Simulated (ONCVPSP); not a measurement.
**lead: ONCV pseudisation with PBE, scalar-relativistic reference atom.**

Input for ONCVPSP 4.0.1:

```
# ATOM AND REFERENCE CONFIGURATION
# atsym  z   nc   nv     iexc    psfile
  Pb 82.00   11    4        4      upf
#
#   n    l    f
    1    0    2.00
    2    0    2.00
    2    1    6.00
    3    0    2.00
    3    1    6.00
    3    2   10.00
    4    0    2.00
    4    1    6.00
    4    2   10.00
    4    3   14.00
    5    0    2.00
    5    1    6.00
    5    2   10.00
    6    0    2.00
    6    1    2.00
#
# PSEUDOPOTENTIAL AND OPTIMIZATION
# lmax
    2
#
#   l,   rc,      ep,       ncon, nbas, qcut
    0    2.10    0.00    4    8    2.80
    1    1.25    0.00    4    8   13.90
    2    1.70    0.00    3    6   11.20
#
# LOCAL POTENTIAL
# lloc, lpopt,  rc(5),   dvloc0
    4    5    1.00    1.00
#
# VANDERBILT-KLEINMAN-BYLANDER PROJECTORs
# l, nproj, debl
    0    2    0.90
    1    2    0.50
    2    1    0.40
#
# MODEL CORE CHARGE
# icmod, fcfact, rcfact
    3    3.00    1.25
#
# LOG DERIVATIVE ANALYSIS
# epsh1, epsh2, depsh
   -5.00    5.00    0.04
#
# OUTPUT GRID
# rlmax, drl
    6.00    0.01
#
# TEST CONFIGURATIONS
# ncnf
    4
# nvcnf
#   n    l    f
    4
    5    1    6.00
    5    2   10.00
    6    0    2.00
    6    1    1.00
#
    4
    5    1    6.00
    5    2   10.00
    6    0    2.00
    6    1    0.00
#
    4
    5    1    6.00
    5    2   10.00
    6    0    1.00
    6    1    0.00
#
    4
    5    1    6.00
    5    2   10.00
    6    0    0.00
    6    1    0.00
#
```

Command:

```bash
oncvpsp.x < Pb.dat > Pb.out
```

Output (shortened: citation, most of the input echo, consistency checks and plot data are left out):

```
ONCVPSP  (Optimized Norm-Conservinng Vanderbilt PSeudopotential)
scalar-relativistic version 4.0.1

#   n    l    f        energy (Ha)
    1    0    2.00    -3.2390345E+03
    2    0    2.00    -5.7932867E+02
    2    1    6.00    -4.9682245E+02
    3    0    2.00    -1.3906926E+02
    3    1    6.00    -1.1541788E+02
    3    2   10.00    -9.1324673E+01
    4    0    2.00    -3.1486560E+01
    4    1    6.00    -2.3737587E+01
    4    2   10.00    -1.4776623E+01
    4    3   14.00    -4.8836788E+00
    5    0    2.00    -5.2978488E+00
    5    1    6.00    -3.1543832E+00
    5    2   10.00    -7.7824862E-01
    6    0    2.00    -4.4247095E-01
    6    1    2.00    -1.2853929E-01

Reference configufation results
  iterations    22
  all-electron total energy (Ha)   -2.08819075D+04

Begin loop to  construct optimized pseudo wave functions
and semi-local pseudopoentials for all angular momenta

   Wellstate for l =  0  n =  7
     eigenvalue =   0.4575
     asymptotic potential =   0.9575
     half-point radius =  4.5046

Calculating optimized projector #   1

 for l=   0

    Fraction of norm inside rc  0.445898
    Optimizing pswf for qcut=   2.80 a_B^-1,  ecut=   3.92 Ha
    Residual kinetic energy error=  1.11D-02 Ha

    Energy error per electron        Cutoff
         Ha          eV             Ha
         0.01000     0.27211        4.07
         0.00100     0.02721       26.56
         0.00010     0.00272       38.16
         0.00001     0.00027       44.80

Calculating optimized projector #   2

 for l=   0

    Fraction of norm inside rc  0.169847
    Optimizing pswf for qcut=   2.80 a_B^-1,  ecut=   3.92 Ha
    Residual kinetic energy error=  1.36D-02 Ha

    Energy error per electron        Cutoff
         Ha          eV             Ha
         0.01000     0.27211        4.16
         0.00100     0.02721       11.97
         0.00010     0.00272       44.97
         0.00001     0.00027       55.64

Calculating optimized projector #   1

 for l=   1

    Fraction of norm inside rc  0.814994
    Optimizing pswf for qcut=  13.90 a_B^-1,  ecut=  96.67 Ha
    Residual kinetic energy error=  4.76D-08 Ha

    Energy error per electron        Cutoff
         Ha          eV             Ha
         0.01000     0.27211       44.13
         0.00100     0.02721       56.10
         0.00010     0.00272       66.22
         0.00001     0.00027       74.71

Calculating optimized projector #   2

 for l=   1

    Fraction of norm inside rc  0.028400
    Optimizing pswf for qcut=  13.90 a_B^-1,  ecut=  96.67 Ha
    Residual kinetic energy error=  1.36D-09 Ha

    Energy error per electron        Cutoff
         Ha          eV             Ha
         0.01000     0.27211       28.90
         0.00100     0.02721       45.18
         0.00010     0.00272       57.29
         0.00001     0.00027       67.44

Calculating optimized projector #   1

 for l=   2

    Fraction of norm inside rc  0.809124
    Optimizing pswf for qcut=  11.21 a_B^-1,  ecut=  62.82 Ha
    Residual kinetic energy error=  5.95D-09 Ha

    Energy error per electron        Cutoff
         Ha          eV             Ha
         0.01000     0.27211       20.43
         0.00100     0.02721       25.86
         0.00010     0.00272       30.57
         0.00001     0.00027       34.26

Construct Vanderbilt / Kleinmman-Bylander projectors

B matrix Hermiticity error, ll=   0
   1   2    7.3572E-05

  Orthonormal projector coefficients  1.2167E+01  1.6083E+00

B matrix Hermiticity error, ll=   1
   1   2    4.4103E-04

  Orthonormal projector coefficients  1.8143E+01  1.6252E+00

Model core correction analysis
  based on d2Exc/dn_idn_j

d2excae - all-electron derivatives

   -2.624638D-02   -1.875850D-02   -2.895674D-03   -1.066336D-03
   -1.875854D-02   -1.948456D-02   -8.700661D-03   -3.283317D-03
   -2.895529D-03   -8.700208D-03   -2.307774D-02   -1.701711D-02
   -1.066297D-03   -3.282864D-03   -1.701558D-02   -2.264537D-02

d2excps - pseudofunction derivatives with no core correction

   -3.599285D-02   -2.334566D-02   -3.704216D-03   -1.622167D-03
   -2.334598D-02   -2.155305D-02   -9.665140D-03   -3.549381D-03
   -3.704106D-03   -9.664684D-03   -2.294758D-02   -1.699131D-02
   -1.622169D-03   -3.548925D-03   -1.698980D-02   -2.269382D-02

rms 2nd derivative error    3.013583E-03

rmatch, rhocmatch    0.7673   23.8129

Teter function model core charge with specified parameters

d2excps - pseudofunction derivatives with core correction

   -3.057424D-02   -2.101833D-02   -3.553910D-03   -1.290530D-03
   -2.101847D-02   -2.062808D-02   -9.620290D-03   -3.400137D-03
   -3.553789D-03   -9.619835D-03   -2.294690D-02   -1.697928D-02
   -1.290505D-03   -3.399681D-03   -1.697777D-02   -2.267319D-02

rms 2nd derivative error    1.435241E-03

Pseudoatom total energy -150.474855

Diagnostic tests using Vanderbilt-Kleinman-Bylander pseudopotentials
  1 or more projectors used as specified by nproj input data

   l    rcore       rmatch      e in        delta e   norm test  slope test

   0   2.1088760   2.1729061  -0.4424710  -0.0000022   1.0000495   1.0000640
   0   2.1088760   2.1729061   0.4575290   0.0000003   1.0001959   1.0001959

   1   1.2532183   1.2912687  -3.1543832  -0.0000152   1.0002680   1.0002972
   1   1.2532183   1.2912687  -0.1285393   0.0000113   1.0001477   1.0001196

   2   1.7002929   1.7519175  -0.7782486  -0.0000083   0.9999950   1.0000071

 Testing for bound ghosts
   n   l    E NL Schr. Eq   E Basis Diag.   E Cutoff

       0                      -11.291768     58.70  WARNING - GHOST(-)
   1   0       -0.442473       -0.441293     58.70

   2   1       -3.154398       -3.154378    193.24
   3   1       -0.128528        0.128470    193.24

   3   2       -0.778257       -0.778038     42.64

 Testing for highly-localized positive-energy ghosts
       l    <radius>/rc     E Basis Diag.   E Cutoff

       0        0.560083        2.926019     58.70  WARNING - GHOST(+)

Test configuration 0

   n   l     f        eae           eps        diff
   1   0  2.0000-3239.03445423
   2   0  2.0000 -579.32866961
   2   1  6.0000 -496.82245232
   3   0  2.0000 -139.06925552
   3   1  6.0000 -115.41787571
   3   2 10.0000  -91.32467310
   4   0  2.0000  -31.48655995
   4   1  6.0000  -23.73758743
   4   2 10.0000  -14.77662339
   4   3 14.0000   -4.88367876
   5   0  2.0000   -5.29784881
   5   1  6.0000   -3.15438321   -3.15439843   -1.52D-05
   5   2 10.0000   -0.77824862   -0.77825693   -8.31D-06
   6   0  2.0000   -0.44247095   -0.44247317   -2.21D-06
   6   1  2.0000   -0.12853929   -0.12852796    1.13D-05

    Total energies and differences
      AE_ref= -2.08819075D+04  AE_tst= -2.08819075D+04  dif=  0.00D+00
      PS_ref= -1.50474855D+02  PS_tst= -1.50474855D+02  dif=  8.53D-14
      PSP excitation error= -8.53D-14

Test configuration 1

   n   l     f        eae           eps        diff
   1   0  2.0000-3239.31894274
   2   0  2.0000 -579.61223514
   2   1  6.0000 -497.10609266
   3   0  2.0000 -139.35262244
   3   1  6.0000 -115.70125137
   3   2 10.0000  -91.60800694
   4   0  2.0000  -31.76984434
   4   1  6.0000  -24.02086295
   4   2 10.0000  -15.05986909
   4   3 14.0000   -5.16689211
   5   0  2.0000   -5.58083460
   5   1  6.0000   -3.43752466   -3.43781329   -2.89D-04
   5   2 10.0000   -1.06031038   -1.06038124   -7.09D-05
   6   0  2.0000   -0.70661687   -0.70655127    6.56D-05
   6   1  1.0000   -0.36222222   -0.36220180    2.04D-05

    Total energies and differences
      AE_ref= -2.08819075D+04  AE_tst= -2.08816658D+04  dif=  2.42D-01
      PS_ref= -1.50474855D+02  PS_tst= -1.50233105D+02  dif=  2.42D-01
      PSP excitation error= -9.62D-05

Test configuration 2

   n   l     f        eae           eps        diff
   1   0  2.0000-3239.65592507
   2   0  2.0000 -579.94728826
   2   1  6.0000 -497.44129063
   3   0  2.0000 -139.68721944
   3   1  6.0000 -116.03586365
   3   2 10.0000  -91.94254402
   4   0  2.0000  -32.10419988
   4   1  6.0000  -24.35518634
   4   2 10.0000  -15.39411758
   4   3 14.0000   -5.50105429
   5   0  2.0000   -5.91422626
   5   1  6.0000   -3.77095058   -3.77154834   -5.98D-04
   5   2 10.0000   -1.39084196   -1.39095503   -1.13D-04
   6   0  2.0000   -1.00851265   -1.00831896    1.94D-04

    Total energies and differences
      AE_ref= -2.08819075D+04  AE_tst= -2.08811717D+04  dif=  7.36D-01
      PS_ref= -1.50474855D+02  PS_tst= -1.49738814D+02  dif=  7.36D-01
      PSP excitation error= -2.98D-04

Test configuration 3

   n   l     f        eae           eps        diff
   1   0  2.0000-3240.10002336
   2   0  2.0000 -580.38714100
   2   1  6.0000 -497.88124369
   3   0  2.0000 -140.12685362
   3   1  6.0000 -116.47550149
   3   2 10.0000  -92.38198669
   4   0  2.0000  -32.54357021
   4   1  6.0000  -24.79442974
   4   2 10.0000  -15.83313271
   4   3 14.0000   -5.93987984
   5   0  2.0000   -6.35113799
   5   1  6.0000   -4.20697571   -4.20464371    2.33D-03
   5   2 10.0000   -1.81672019   -1.81578070    9.39D-04
   6   0  1.0000   -1.37769866   -1.37802701   -3.28D-04

    Total energies and differences
      AE_ref= -2.08819075D+04  AE_tst= -2.08799807D+04  dif=  1.93D+00
      PS_ref= -1.50474855D+02  PS_tst= -1.48547263D+02  dif=  1.93D+00
      PSP excitation error= -7.90D-04

Test configuration 4

psatom: WARNING lschvkbb convergence error n,l,iter=   3   1   4
ea(ii),et,emin,emax -1.395628E-01 -1.535191E-01 -1.535191E-01 -1.535191E-01
run_config: WARNING for fully non-local PS atom, stg. 1
 WARNING no output for configuration 5
```

Note: ghosts flagged at negative energy: s at -307.3 eV; GHOST(+) flagged for s at 79.6 eV. A true bound ghost makes a file unfit for plane-wave use.

The run took about 3.2 s on one core of a shared server CPU.
